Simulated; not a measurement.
`C[SiH]([AlH2])N[SiH3]` + `SBCl` → `[AlH2][BH]Cl` + `C[SiH](S)N[SiH3]`  (redistribution)

Program: an electronic-structure code. Geometries: PBE0-D4/def2-TZVP. ΔE: electronic, gas phase. CCSD(T)/CBS adds triple-zeta CCSD(T) − MP2 to the extrapolated MP2 energy (def2 sets, frozen cores). This one scheme is used for every species. Functionals use def2-TZVPP. One conformer a species, not always the lowest. Close contacts that the SMILES don't draw, and that count in the energies: H···Al 2.00 Å in `C[SiH]([AlH2])N[SiH3]`.

| level | ΔE (kJ/mol) |
| --- | --- |
| PBE0 | 60.4 |
| MP2/CBS(def2) | 46.8 |

(1) What does CCSD(T)/CBS give? (An estimate is asked.)

Largest T1 diagnostic among the species: 0.013.

Answers

(1) The calculation gave: +46.9 kJ/mol. The listed levels differ from it by 13.5, -0.1 kJ/mol.

From PBE to PBE0 (25 % exact exchange), in def2-TZVPP and without D4, ΔE moves by −5.4 kJ/mol. In def2-TZVPP, CCSD(T) changes the Hartree–Fock value by +26.7 kJ/mol (the triples alone add +4.8 kJ/mol) and MP2 changes it by +26.6 kJ/mol.

CCSD(T)/CBS has its own doubt, a few kJ/mol and more with outer-core shells, so smaller differences from it don't rank the levels.

Wall-clock times of runs on species here: PBE0-D4/def2-TZVP vibrational analysis (2 runs), 26 to 46 s each. They ran on 2 threads of Arm Neoverse V1 (where recorded). Some shared hosts; development build.
